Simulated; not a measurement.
C2H2BFO, SMILES `FB1C=CO1`. The species carries charge 0 and has multiplicity 1.

```tsv
atom	x (Å)	y (Å)	z (Å)
F1	-2.154	-0.684	0.459
B2	-0.970	-0.218	0.184
C3	0.515	-0.668	0.097
C4	0.640	0.616	-0.239
O5	-0.686	1.116	-0.185
H6	1.225	-1.468	0.200
H7	1.430	1.306	-0.516
```

Problem. What are the harmonic wavenumbers in cm⁻¹ at PBE0-D4/def2-TZVP (finite differences of forces, unscaled)? (Estimate.)

Solution. The calculation gave: 156, 404, 633, 660, 743, 805, 917, 958, 1062, 1107, 1297, 1522, 1608, 3209, 3317.

Problem. Is this a minimum?

Solution. Yes, all 15 modes are real.

Problem. Give the ideal-gas thermochemistry at 298.15 K and 1 bar (rigid rotor, harmonic oscillator; point group Cs, symmetry number 1).

Solution. Zero-point energy 110.0 kJ/mol; H(298) − E = 124.0 kJ/mol; entropy 286.9 J/(mol·K), of which translation 162.2, rotation 103.1, vibration 21.7; G(298) − E = 38.5 kJ/mol.

Problem. And at 400, 500, 600, 800 and 1000 K?

Solution. 
```csv
T (K),H − E (kJ/mol),S (J/mol/K),G − E (kJ/mol)
400,131.8,309.3,8.1
500,140.9,329.5,-23.9
600,151.1,348.0,-57.7
800,173.8,380.6,-130.7
1000,198.7,408.4,-209.7
```

Problem. Rotational constants (cm⁻¹)?

Solution. 0.4584, 0.1683, 0.1231.

Wall-clock times of runs on this molecule (7 atoms): PBE0-D4/def2-TZVP relaxation, 29 s; PBE0-D4/def2-TZVP vibrational analysis, 92 s. They ran on 2 threads of Arm Neoverse V1. The hosts were shared, and the program was a development build.
